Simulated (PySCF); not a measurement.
Structure problem from calculated spectra and properties.

Formula: C5H13NOSi.

| Quantity | Value |
| --- | --- |
| Rotational structure | rotational constants A, B, C: 4.437, 0.832, 0.793 GHz [PBE0-D3(BJ)/def2-SVP] |
| 1H NMR | chemical shifts (computed TMS as zero) by class: 4.74 (2 H), 3.53 (3 H), 3.14 (4 H), 1.65 (4 H) ppm [GIAO PBE0/pcSseg-1] |
| XPS | Si2p3/2 106.8, C1s 290.6 (×2), C1s 291.2 (×2), C1s 292.1, N1s 403.9, O1s 537.6, Si1s 1846.8 eV [ΔSCF SCAN, pcX-2 on the ionised atom, pcseg-1 elsewhere, spin-free X2C, 2p3/2 from a spin–orbit splitting computed afterwards within the 2p shell] |
| Dipole | 0.60 D [PBE0/def2-SVPD] |
| 13C NMR | chemical shifts (computed TMS as zero) by class: 50.5 (2 C), 49.9 (1 C), 30.5 (2 C) ppm [GIAO PBE0/pcSseg-1] |
| UV, first state | lowest singlet excitation: 5.86 eV (212 nm, f = 0.003) [TDDFT PBE0/def2-SVPD] |

The electronic properties come from PySCF, for the isolated species, density fitting. Levels stand in brackets. Geometry: PBE0-D3(BJ)/def2-SVP, one conformer, isolated molecule. NMR values are class means; diastereotopic atoms form classes of their own.

Task: Give a SMILES that accounts for the data.

Result: Numbering: `[CH3:1][O:2][SiH2:3][N:4]1[CH2:5][CH2:6][CH2:7][CH2:8]1`. Its formula, C5H13NOSi, gives 1 degree of unsaturation: 1 ring and 0 π bonds in the structure found. 5 carbons fall into 3 classes; from least to most shielded: ring sp3 carbon bound to nitrogen [C5/C8] (50.5 ppm, 2 C, up to 3.4 ppm apart in this geometry), methoxy carbon [C1] (49.9 ppm), ring CH2 carbon [C6/C7] (30.5 ppm, 2 C). Hydrogen classes from least to most shielded: 2 H on an oxygen-bound silicon, Si3 (4.74 ppm), 3 H on a methoxy carbon, C1 (3.53 ppm), 4 H on 2 like atoms (sp3 carbon bound to nitrogen), C5/C8 (3.14 ppm), 4 H on 2 ring CH2 carbons, C6/C7 (1.65 ppm). The core levels belong to: Si2p3/2 106.8 eV, oxygen-bound silicon [Si3]; C1s 290.6 eV, ring CH2 carbon [C6/C7]; C1s 291.2 eV, sp3 carbon bound to nitrogen [C5/C8]; C1s 292.1 eV, methoxy carbon [C1]; N1s 403.9 eV, silicon-bound nitrogen [N4]; O1s 537.6 eV, silyl ether oxygen [O2]; Si1s 1846.8 eV, oxygen-bound silicon [Si3]. One atom of each topological class was ionised and stands for its class. The optimised geometry has point group C1 and is an asymmetric top. Structure: `CO[SiH2]N1CCCC1`. Computed isomers that give other values at the same levels: `COC[C@@H]1CN[SiH2]C1` (core binding energies: Si2p3/2 106.3, C1s 289.7, C1s 290.5, C1s 291.1, C1s 291.9, C1s 292.2, N1s 404.0, O1s 538.3, Si1s 1846.1 eV); `C[C@@H]1CN[Si@H](O)[C@H]1C` (rotational constant A: 2.004 GHz; this holds for the one conformer computed). The assignments are read from this structure; whether some other isomer fits the data as well wasn't checked.

Time and hardware: 6 timed runs behind this (inputs of 21 atoms) needed 68 s to 15 min of wall time each (median 3.8 min), on one thread of various AMD EPYC and Arm Neoverse processors. For example: PBE0/pcSseg-1 NMR shielding, 68 s; TDDFT PBE0/def2-SVPD, 3.9 min; PBE0-D3(BJ)/def2-SVP geometry optimisation (2 runs), 2.9 to 15 min each. This isn't a like-for-like benchmark. The hosts were shared with other jobs, which can slow a run.
